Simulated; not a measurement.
Species: K3+. Configuration: [Ne] 3s2 3p3.5 3d0.5 (fractional occupations, a model configuration). Calculated with a radial shooting solver on a logarithmic mesh with Libxc functionals: scalar-relativistic Kohn-Sham, r2SCAN, spin-polarised, spherical densities, finite nucleus; open shells are filled with parallel spins first; meta-GGA in the generalised Kohn-Sham scheme; Fermi nuclear charge, rms radius 3.4349 fm.

Normalised radial functions P(r) = r R(r), r in bohr:

```
   r/bohr * 3d up (the largest magnitude, 0.816, reaches the edge; | marks zero)
 0.003914 *
 0.005056 *
 0.006584 *
 0.008505 *
  0.01107 *
  0.01431 *
  0.01863 *
  0.02406 *
  0.03133 *
  0.04047 *
  0.05228 *
  0.06808 *
  0.08794 |*
   0.1145 | *
   0.1479 |  *
   0.1926 |     *
   0.2488 |         *
    0.324 |               *
   0.4185 |                      *
   0.5449 |                                *
   0.7039 |                                          *
   0.9166 |                                                  *
    1.184 |                                                      *
    1.542 |                                                  *
    1.991 |                                       *
    2.593 |                        *
     3.35 |           *
    4.362 |   *
    5.634 |*
    7.337 *
    9.477 *
```

3d up: eigenvalue -30.839 eV, 0 radial nodes, <r> = 1.50 bohr, 90 % of the charge inside 2.40 bohr.

Cost: the run behind this took 0.18 s of wall time on one thread of Arm Neoverse N1. The host was shared with other jobs, which can slow a run.
